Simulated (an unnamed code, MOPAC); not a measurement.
Bi6O4(OH)4(CH3CO2)6, neutral singlet in the gas phase. In the def2 sets core potentials replace the inner electrons of Bi.

Cartesian coordinates (Å):
```xyz
60

Bi     2.8263     0.2597     0.1819
Bi     0.1628     2.8372     0.2409
Bi     0.2354     0.1888     2.8330
Bi    -2.5132     0.1204     0.0789
Bi     0.0867    -2.5016     0.1311
Bi     0.1223     0.0815    -2.5056
O      1.6658     1.6914     1.6783
H      2.2324     2.2569     2.2437
O      1.2286     1.2986    -0.9661
O      1.2903    -0.9559     1.2427
O      1.6901    -1.2859    -1.5755
H      1.6205    -2.1660    -2.0632
O     -0.9758     1.2385     1.2879
O     -1.5910     1.6861    -1.2962
H     -2.0776     1.6109    -2.1759
O     -1.2917    -1.5803     1.6937
H     -2.1694    -2.0706     1.6202
O     -1.0336    -1.0347    -1.0310
O      3.9258     2.4142    -0.0307
O      2.2959     4.0040     0.0070
C      3.4890     3.6028    -0.1730
C      4.5164     4.6445    -0.5935
H      5.3704     4.6275     0.1121
H      4.0698     5.6538    -0.6302
H      4.9203     4.3748    -1.5902
O     -0.0584     3.9483     2.3894
O     -0.0101     2.3262     3.9870
C     -0.1911     3.5178     3.5812
C     -0.5664     4.5553     4.6304
H     -0.8891     4.0715     5.5695
H     -1.3572     5.2230     4.2383
H      0.3202     5.1889     4.8381
O      2.3874    -0.0125     3.9437
O      3.9825     0.0330     2.3192
C      3.5763    -0.1572     3.5095
C      4.6117    -0.6196     4.5248
H      4.5050    -1.7157     4.6632
H      4.4254    -0.1450     5.5066
H      5.6361    -0.4070     4.1699
O     -3.4982    -2.3713     0.6212
O     -1.9878    -3.7123    -0.4013
C     -3.1725    -3.2671    -0.2263
C     -4.2660    -3.8035    -1.1273
H     -4.4010    -3.0517    -1.9335
H     -5.2223    -3.8717    -0.5759
H     -3.9940    -4.7777    -1.5730
O      0.6347    -3.4998    -2.3610
O     -0.4027    -2.0011    -3.7040
C     -0.2178    -3.1831    -3.2551
C     -1.1124    -4.2853    -3.7842
H     -1.5772    -4.0142    -4.7492
H     -1.9033    -4.4366    -3.0198
H     -0.5489    -5.2333    -3.8675
O     -2.3695     0.6137    -3.5058
O     -3.7098    -0.4176    -2.0004
C     -3.2624    -0.2380    -3.1838
C     -3.7930    -1.1387    -4.2804
H     -3.0344    -1.9373    -4.4206
H     -3.8679    -0.5835    -5.2339
H     -4.7627    -1.5937    -4.0087
```
Charge 0, spin multiplicity 1.

All levels are single points at this geometry (PBE-D3(BJ)/def2-SVP); Pople sets use spherical d functions. Orbital energies aren't observables, and empty levels follow the basis.

```json
[
 {"level": "CAM-B3LYP-D3(BJ)/def2-SVP in the unnamed code", "HOMO (eV)": "-8.63", "LUMO (eV)": "-0.76", "gap (eV)": "7.86", "dipole (D)": "0.98", "vertical IE, Delta-SCF (eV)": "–"},
 {"level": "PBE-D3(BJ)/def2-SVP in the unnamed code", "HOMO (eV)": "-5.77", "LUMO (eV)": "-2.39", "gap (eV)": "3.38", "dipole (D)": "1.06", "vertical IE, Delta-SCF (eV)": "7.37"},
 {"level": "PBE0-D3(BJ)/def2-SVP in the unnamed code", "HOMO (eV)": "-7.37", "LUMO (eV)": "-1.73", "gap (eV)": "5.64", "dipole (D)": "0.99", "vertical IE, Delta-SCF (eV)": "8.42"},
 {"level": "AM1 in MOPAC", "HOMO (eV)": "-9.83", "LUMO (eV)": "-4.81", "gap (eV)": "5.03", "dipole (D)": "2.23", "vertical IE, Delta-SCF (eV)": "–"},
 {"level": "PM3 in MOPAC", "HOMO (eV)": "-8.74", "LUMO (eV)": "-1.21", "gap (eV)": "7.53", "dipole (D)": "1.14", "vertical IE, Delta-SCF (eV)": "–"},
 {"level": "PM6 in MOPAC", "HOMO (eV)": "-9.78", "LUMO (eV)": "-2.14", "gap (eV)": "7.64", "dipole (D)": "0.96", "vertical IE, Delta-SCF (eV)": "–"},
 {"level": "PM7 in MOPAC", "HOMO (eV)": "-8.35", "LUMO (eV)": "-2.60", "gap (eV)": "5.75", "dipole (D)": "1.29", "vertical IE, Delta-SCF (eV)": "–"}
]
```

The unnamed code is an electronic-structure program.
